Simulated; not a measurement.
Reactions of CH6F2Si2, SMILES `C[Si](F)(F)[SiH3]`.

Isolated molecules relaxed with PBE0-D4/def2-TZVP; ΔE leaves out vibrations. CBS: MP2 limit from def2 TZ/QZ plus the TZ coupled-cluster correction, frozen cores. This one scheme is used for every species. Triplets are unrestricted, without spin–orbit coupling. For Se outer-core shells are correlated without core-valence functions, which leaves a few kJ/mol of doubt a bond. Scalar relativity is left out up to krypton. Each species was taken in one conformer, which may not be the lowest.

```csv
reaction,CCSD(T)/CBS(def2) (eV)
`C[Si](F)(F)[SiH3]` + H₂ → `F[SiH](F)[SiH3]` + CH₄,-0.11
`C[Si](F)(F)[SiH3]` + `C[Se][SiH](O)F` → `CO[SiH](F)[Se]C` + `F[SiH](F)[SiH3]`,?
`C[Si](F)(F)[SiH3]` → `F[SiH2]C(F)[SiH3]`,2.96
`C[Si](F)(F)[SiH3]` → `FC(F)[SiH2][SiH3]`,4.82
`C[Si](F)(F)[SiH3]` → `F[Si]F` + `C[SiH3]`,?
`C[Si](F)(F)[SiH3]` → `C[SiH](F)[SiH2]F`,?
`C[Si](F)(F)[SiH3]` + `[NH2][Zn][CH2]F` → `F[Si](F)(F)[SiH3]` + `C[CH2][Zn][NH2]`,-2.14
`C[Si](F)(F)[SiH3]` + `CC(C)(C)C[SiH3]` → `CC(C)(C)C[Si](C)(F)F` + `[SiH3][SiH3]`,-0.28
`C[Si](F)(F)[SiH3]` + `C=C[Si](N)(F)OC` → `C=C[Si](F)(F)[SiH3]` + `CO[Si](C)(N)F`,0.01
`C[Si](F)(F)[SiH3]` → `[CH2]` (triplet) + `F[SiH](F)[SiH3]`,5.11
```

(1) Fill in the missing values. (Best estimate.)

Largest T1 diagnostic: 0.015, for `F[Si]F`.

Results:

(1) The program gave: `C[Si](F)(F)[SiH3]` + `C[Se][SiH](O)F` → `CO[SiH](F)[Se]C` + `F[SiH](F)[SiH3]`: +1.21 eV; `C[Si](F)(F)[SiH3]` → `F[Si]F` + `C[SiH3]`: +1.52 eV; `C[Si](F)(F)[SiH3]` → `C[SiH](F)[SiH2]F`: +0.40 eV.

Wall times of runs on species here (2 to 23 atoms): PBE0-D4/def2-TZVP relaxation (21 runs), 0.15 s to 2.4 min each on 2 to 6 threads, plus one NVIDIA H100 GPU for 6 of the runs; PBE0-D4/def2-TZVP vibrational analysis (12 runs), 0.15 s to 2.7 min each on 2 to 4 threads. They ran on various AMD EPYC and Arm Neoverse processors (where recorded). Some hosts and some GPUs were shared, and the program was a development build.
